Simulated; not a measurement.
# Which is lower?

The two ends of one reaction step of CH7BO3, closed shell (PBE0-D4/def2-TZVP).

A:

```xyz
12
angstrom
B -0.7304 0.5565 0.1779
O 0.2639 -0.3430 -0.0649
C -0.0017 -1.7303 -0.0081
O -1.9918 0.1278 0.4771
O -0.4598 1.8955 0.1208
H 2.4293 1.1101 -0.5762
H 2.8051 1.7514 -0.6644
H 0.9208 -2.2529 -0.2615
H -0.3202 -2.0301 0.9936
H -0.7819 -2.0132 -0.7192
H -2.5922 0.8619 0.6236
H 0.4593 2.0662 -0.0988
```

B:

```json
{"atom": "B1", "x (Å)": "-0.5030", "y (Å)": "1.8062", "z (Å)": "0.2684"}
{"atom": "O2", "x (Å)": "1.3623", "y (Å)": "-1.4703", "z (Å)": "0.0337"}
{"atom": "C3", "x (Å)": "0.5138", "y (Å)": "-2.2059", "z (Å)": "-0.8083"}
{"atom": "O4", "x (Å)": "-0.2643", "y (Å)": "0.7171", "z (Å)": "1.0480"}
{"atom": "O5", "x (Å)": "-0.9753", "y (Å)": "2.9363", "z (Å)": "0.8548"}
{"atom": "H6", "x (Å)": "0.8454", "y (Å)": "-0.7609", "z (Å)": "0.4343"}
{"atom": "H7", "x (Å)": "-0.2887", "y (Å)": "1.7176", "z (Å)": "-0.9047"}
{"atom": "H8", "x (Å)": "-0.3164", "y (Å)": "-2.6754", "z (Å)": "-0.2632"}
{"atom": "H9", "x (Å)": "0.0902", "y (Å)": "-1.5947", "z (Å)": "-1.6169"}
{"atom": "H10", "x (Å)": "1.1075", "y (Å)": "-3.0000", "z (Å)": "-1.2647"}
{"atom": "H11", "x (Å)": "-0.4544", "y (Å)": "0.8724", "z (Å)": "1.9792"}
{"atom": "H12", "x (Å)": "-1.1171", "y (Å)": "3.6575", "z (Å)": "0.2394"}
```

Basis: def2-TZVPP; cores frozen in the correlated methods. B3LYP uses VWN-RPA correlation.

**Question.** Which structure is lower at CCSD(T), and by how much? (Judge from chemistry; the value comes from the calculation.)

**Answer.** Computed: A, by 0.926 eV (electronic energy, against the other). By their contacts, A is a complex of CH₅BO₃ ([CH3][O][B]([OH])[OH]) + H₂ and B is a complex of BH₃O₂ ([OH][BH][OH]) + CH₄O ([CH3][OH]).

All methods give the same order:

| method | E(B) − E(A) (eV) |
| --- | --- |
| SPW92 | 0.930 |
| PBE-D4 | 0.865 |
| BLYP-D4 | 0.906 |
| r2SCAN-D4 | 0.971 |
| B97M-V | 0.965 |
| PBE0-D4 | 0.885 |
| B3LYP-D4 | 0.915 |
| r2SCAN0-D4 | 0.966 |
| BHLYP-D4 | 0.936 |
| CAM-B3LYP-D4 | 0.922 |
| wB97X-V | 0.909 |
| wB97M-V | 0.927 |
| B2PLYP | 0.896 |
| PBE-QIDH | 0.917 |
| RPA on PBE | 0.895 |
| HF | 0.903 |
| MP2 | 0.956 |
| CCSD | 0.912 |
| CCSD(T) | 0.926 |

T1 diagnostic: at most 0.012.

Labels in which every atom is bracketed show which atoms are joined, not bond orders.

For scale, one of the runs: CCSD(T)/def2-TZVPP, 253 basis functions, launched by `dft run in.yaml --threads 8 --pin off --events-out ev --progress --plain --max-ram 19148MiB`. Time: 23 s of wall clock on 8 CPU threads of an Intel Xeon 6975P-C; the host was shared. Peak host memory: 6.6 GiB.
